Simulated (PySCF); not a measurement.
Compound: C5H7O2P.
Structure used (PBE0-D3(BJ)/def2-SVP), in Å, numbered top down from 1:
```
atom  x, y, z in Å
C1    -2.4682   -1.3886    0.5577
C2    -1.7912   -0.2682    0.3008
P3    -0.4919    0.2444    1.4231
O4    -0.3419   -0.5922    2.6434
O5    -0.8589    1.8000    1.7261
C6     0.9537    0.3580    0.4238
C7     1.9678    0.3597   -0.2479
C8     3.1782    0.3618   -1.0439
H9    -2.2284   -1.9879    1.4423
H10   -3.2738   -1.7360   -0.0958
H11   -2.0019    0.3579   -0.5726
H12   -0.7417    1.9632    2.6719
H13    2.9791   -0.0130   -2.0596
H14    3.5904    1.3789   -1.1293
H15    3.9453   -0.2820   -0.5866
```

The closed-shell ground state was solved at several levels (PySCF, density fitting, gas phase, non-relativistic).

| level | basis functions | total energy (Eh) | HOMO (eV) | LUMO (eV) | gap (eV) | dipole (D) |
| --- | --- | --- | --- | --- | --- | --- |
| CAM-B3LYP/def2-SVPD | 226 | -686.0140 | -9.27 | 0.01 | 9.28 | 3.54 |
| PBE0/pcSseg-1 | 178 | -685.9334 | -7.84 | -1.03 | 6.81 | 3.28 |

**Question.** Estimate the row for B3LYP/pcSseg-1, a basis of 178 functions; the other rows only guide the guess.

**Answer.** Total energy -686.4889 Eh, HOMO -7.56 eV, LUMO -1.21 eV, gap 6.35 eV, dipole 3.24 D.

**Question.** Over all these levels, which gives the widest orbital gap and which the narrowest?

**Answer.** CAM-B3LYP/def2-SVPD (range-separated hybrid) has the widest, 9.28 eV, and B3LYP/pcSseg-1 (global hybrid, 20 % exact exchange) the narrowest, 6.35 eV. Functional and basis both differ between the two, so the spread mixes both effects.

**Question.** How far do the dipole and the HOMO energy spread over the levels?

**Answer.** The dipole runs from 3.24 to 3.54 D (mean 3.35 D) and the HOMO from -9.27 to -7.56 eV.

One conformer stands for the species.

Wall times with 15 atoms in the input: PBE0/pcSseg-1 NMR shielding, 20 s; B3LYP/pcSseg-1 NMR shielding, 31 s; TDDFT CAM-B3LYP/def2-SVPD, 6.3 min. They ran on one thread (processor not recorded). This isn't a like-for-like benchmark.
